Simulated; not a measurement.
Q: The mean radii <r> (bohr) of the occupied orbitals of an atom or ion are listed with their occupations. Calculated with a radial shooting solver on a logarithmic mesh with Libxc functionals: Dirac Kohn-Sham, PBE, spin-unpolarised, spherical densities, point nucleus.

orbital      occ.      <r>
1s1/2           2  0.01528
2s1/2           2  0.06355
2p1/2           2  0.05196
2p3/2           4  0.06126
3s1/2           2   0.1652
3p1/2           2   0.1559
3p3/2           4   0.1728
3d3/2           4   0.1498
3d5/2           6   0.1549
4s1/2           2   0.3630
4p1/2           2   0.3632
4p3/2           4   0.3983
4d3/2           4   0.4000
4d5/2           6   0.4110
4f5/2           6   0.4149
4f7/2           8   0.4207
5s1/2           2   0.7891
5p1/2           2   0.8344
5p3/2           4   0.9196
5d3/2           4    1.094
5d5/2           6    1.129
6s1/2           2    1.849
6p1/2    0.666667    2.104
6p3/2     1.33333    2.321

Name the element and its charge. Open shells, if any, are shared by 2j + 1.

A: Z = 85, astatine, charge +3: At3+ in [Hg] 6p2. The 1s radius gives Z: for a bare nucleus <r> = (2 gamma + 1)/(2Z) with gamma = sqrt(1 - (Z/c)^2), 0.01511 bohr for Z = 85, and screening makes it slightly larger (0.01528 here). The occupations add up to 82, and the charge is Z minus that.

The run behind this took 0.18 s (wall time) on one thread (processor not recorded).
